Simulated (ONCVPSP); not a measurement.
**radium: one change to an ONCV potential, before and after**

```json
{
  "Element": "Ra",
  "Generator": "ONCVPSP 4.0.1",
  "Type": "optimised norm-conserving Vanderbilt (ONCV)",
  "Functional": "LDA (Perdew-Zunger)",
  "Relativity": "scalar-relativistic",
  "Frozen core": "[Xe] 4f14 5d10 6s2",
  "Valence charge": "8",
  "Reference configuration": "6p6 7s2",
  "Partial waves": "7s: rc 3.70 bohr, ncon 4, nbas 7, qcut 1.4 1/bohr, 2 projectors, debl 3.2 Ha; 6p: rc 3.05 bohr, ncon 3, nbas 8, qcut 3.6 1/bohr, 3 projectors, debl 3.8 Ha; d scattering state at 0.23 Ha: rc 3.75 bohr, ncon 5, nbas 9, qcut 2.4 1/bohr, 1 projector",
  "Local potential": "polynomial inside 2.50 bohr (lpopt 5, dvloc0 0 Ha)",
  "Core correction": "none"
}
```

In the d channel the program set the typed energies aside and used 0.050 Ha.

All-electron outer shells of the reference configuration (LDA (Perdew-Zunger), scalar-relativistic, ld1.x):

```
shell  level (eV)  outermost node (bohr)  outermost maximum (bohr)
   6p      -16.70                   0.98                      1.84
   7s       -3.42                   1.99                      4.00
```

Change: local potential polynomial inside 2.15 bohr (lpopt 5, dvloc0 0 Ha).

Cutoffs: the cutoffs (Ha) at which the residual kinetic energy of the hardest occupied pseudo-wave falls to 1 and 0.1 mHa per electron; they do not see the model core or the augmentation charge, which bear on the density cutoff. Errors are all-electron minus pseudo energies relative to the spin-unpolarised reference configuration.

**Question.** Predict the effect on cutoff, ghosts and configuration errors.

**Answer.** The potential gets neither clearly harder nor softer (3.6 Ha and 5.1 Ha → 3.6 Ha and 5.1 Ha); a bound ghost appears in s, which as a rule spoils a file; the lowest positive-energy flag moves from s at 12.1 eV to s at 91.4 eV; the number of tests with a reliable result goes from 3 to 4; of the 3 tests that both files solve, the error grows in 1 and shrinks in 2 by more than 15 % and 0.3 meV (median size 4.0 → 0.6 meV). In the separable form a ghost depends on how the local part lies against the semilocal potential of the channel, so the choice of the local part can create or remove one.

```tsv
quantity	base	changed
cutoff, loose	3.6 Ha	3.6 Ha
cutoff, tight	5.1 Ha	5.1 Ha
bound ghosts	none	s
GHOST(+) flags under 300 eV	s at 12.1 eV, s at 101.4 eV, p at 234.6 eV	s at 91.4 eV, p at 212.6 eV
tests with a reliable result	3 of 4	4 of 4
error for 6p6 7s1, meV [ΔE 5.65 eV]	+4.0	+0.6
error for 6p6 7s1.5, meV [ΔE 2.26 eV]	+0.8	-0.2
error for 6p6 7s1 7p1, meV [ΔE 2.44 eV]	+24	+28
s: phases at 3.75 bohr within 0.05 rad from the reference energy up to (Ha; the scan ends near 5)	0.2	1.0
p: phases at 3.10 bohr within 0.05 rad from the reference energy up to (Ha; the scan ends near 5)	0.3	0.2
d: phases at 3.82 bohr within 0.05 rad from the reference energy up to (Ha; the scan ends near 5)	0.8	0.7
```

Base: The cutoffs count occupied waves only; projector 3 of the p channel, the hardest unoccupied one, needs 19 Ha at the loose tolerance. Changed file: The cutoffs count occupied waves only; projector 3 of the p channel, the hardest unoccupied one, needs 19 Ha at the loose tolerance. A true bound ghost makes a file unfit for plane-wave use even where its test errors are small: the radial tests pick states by their node count and pass the ghost by.

Of two timed runs behind this, the shorter needed 4 s of wall time and the longer 4.1 s, on one thread (processor not recorded).
